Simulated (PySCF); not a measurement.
Atomic charges by several schemes

Species: C7H12BN.
Atom-mapped SMILES: `[CH3:1][CH:2]1[CH2:3][CH2:4][B:5]([C:6]#[N:7])[CH2:8][CH2:9]1` (hydrogens: H10, H11, H12 on C1; H13 on C2; H14, H15 on C3; H16, H17 on C4; H18, H19 on C8; H20, H21 on C9)

Structure used (PBE0-D3(BJ)/def2-SVP), in Å, numbered top down from 1:
```xyz
21
C7H12BN angstrom
C     -2.0339    0.9430    0.4521
C     -0.5490    0.9873    0.1213
C      0.0309   -0.4228   -0.0113
C      1.4962   -0.4349   -0.4433
B      2.3722    0.6759    0.2161
C      3.9187    0.5839    0.1293
N      5.0760    0.5109    0.0723
C      1.7108    1.9492    0.8314
C      0.2262    1.7988    1.1616
H     -2.2037    0.4382    1.4177
H     -2.6009    0.3928   -0.3146
H     -2.4611    1.9550    0.5266
H     -0.4301    1.4937   -0.8575
H     -0.5827   -1.0117   -0.7127
H     -0.0655   -0.9276    0.9674
H      1.5772   -0.1853   -1.5251
H      1.9558   -1.4340   -0.3710
H      1.8498    2.7014    0.0229
H      2.2941    2.3607    1.6715
H      0.1193    1.2970    2.1402
H     -0.2430    2.7894    1.2817
```

Density: PBE0/pcSseg-1 (PySCF); schemes: Mulliken, IAO, Hirshfeld and ESP-fitted. Isolated species at its PBE0-D3(BJ)/def2-SVP geometry (one conformer only).

Problem. Tabulate the Mulliken, IAO, Hirshfeld and ESP-fitted charges.

Solution. In e; atoms taken as equivalent share a row and are averaged (×n: the atom named and its like, n in all):

```json
{"atom": "C1", "environment": "methyl carbon", "Mulliken": "-0.197", "IAO": "-0.407", "Hirshfeld": "-0.113", "ESP-fitted": "-0.679"}
{"atom": "C2", "environment": "sp3 CH carbon", "Mulliken": "-0.394", "IAO": "-0.094", "Hirshfeld": "-0.020", "ESP-fitted": "+0.334"}
{"atom": "C3/C9", "environment": "ring CH2 carbon", "Mulliken": "-0.149", "IAO": "-0.243", "Hirshfeld": "-0.064", "ESP-fitted": "-0.088"}
{"atom": "C4/C8", "environment": "sp3 carbon bound to boron", "Mulliken": "-0.453", "IAO": "-0.399", "Hirshfeld": "-0.133", "ESP-fitted": "-0.274"}
{"atom": "B5", "environment": "three-coordinate boron", "Mulliken": "+0.586", "IAO": "+0.272", "Hirshfeld": "+0.220", "ESP-fitted": "+0.412"}
{"atom": "C6", "environment": "cyano carbon", "Mulliken": "-0.105", "IAO": "+0.032", "Hirshfeld": "+0.007", "ESP-fitted": "+0.105"}
{"atom": "N7", "environment": "cyano nitrogen", "Mulliken": "-0.233", "IAO": "-0.201", "Hirshfeld": "-0.201", "ESP-fitted": "-0.375"}
{"atom": "H10/H11/H12", "environment": "methyl hydrogen", "Mulliken": "+0.114", "IAO": "+0.134", "Hirshfeld": "+0.039", "ESP-fitted": "+0.161"}
{"atom": "H13", "environment": "methine hydrogen", "Mulliken": "+0.112", "IAO": "+0.115", "Hirshfeld": "+0.031", "ESP-fitted": "-0.017"}
{"atom": "H14/H21", "environment": "methylene hydrogen", "Mulliken": "+0.121", "IAO": "+0.131", "Hirshfeld": "+0.037", "ESP-fitted": "+0.036"}
{"atom": "H15/H20", "environment": "methylene hydrogen", "Mulliken": "+0.114", "IAO": "+0.123", "Hirshfeld": "+0.035", "ESP-fitted": "+0.040"}
{"atom": "H16/H18", "environment": "methylene hydrogen", "Mulliken": "+0.160", "IAO": "+0.169", "Hirshfeld": "+0.055", "ESP-fitted": "+0.075"}
{"atom": "H17/H19", "environment": "methylene hydrogen", "Mulliken": "+0.152", "IAO": "+0.158", "Hirshfeld": "+0.049", "ESP-fitted": "+0.080"}
```

Mean size of the charges over all atoms: Mulliken 0.203 e, IAO 0.189 e, ESP-fitted 0.171 e, Hirshfeld 0.069 e. Each set sums to the total charge, 0, to within 0.001 e. The ESP scheme is a least-squares fit of atom-centred charges to the potential on four shells outside the van der Waals surface, with the total charge fixed. The Mulliken scheme counts on each atom the diagonal of the density matrix times the overlap matrix over that atom's basis functions.

Lowest charge. The schemes don't all agree: Mulliken C4/C8 (-0.453); IAO C1 (-0.407); Hirshfeld N7 (-0.201); ESP-fitted C1 (-0.679).

Highest charge. All schemes agree: Mulliken B5 (+0.586); IAO B5 (+0.272); Hirshfeld B5 (+0.220); ESP-fitted B5 (+0.412).

Problem. How many electrons does the Hirshfeld scheme count on C3?

Solution. Its own charge is -0.064 e, so Z − q = 6.064.

Problem. How closely do the schemes follow one another over all atoms?

Solution. Correlation coefficient and root-mean-square difference: Mulliken with Hirshfeld 0.89, 0.170 e; IAO with Hirshfeld 0.89, 0.141 e; Mulliken with IAO 0.88, 0.115 e; Hirshfeld with ESP-fitted 0.82, 0.171 e; IAO with ESP-fitted 0.78, 0.150 e; Mulliken with ESP-fitted 0.59, 0.219 e.

Problem. Sum the charges by element, for elements with more than one atom.

Solution. 
```
element  atoms  Mulliken     IAO  Hirshfeld  ESP-fitted
      C      7    -1.900  -1.753     -0.521      -0.963
      H     12    +1.547  +1.681     +0.502      +0.926
```

The run behind these numbers computed NMR shieldings as well. On one thread, Intel Xeon 6975P-C (x86_64), shared host with 128 logical CPUs at a one-minute load of 50, this took 28 s of wall time and 1.1 GiB of memory at its peak.
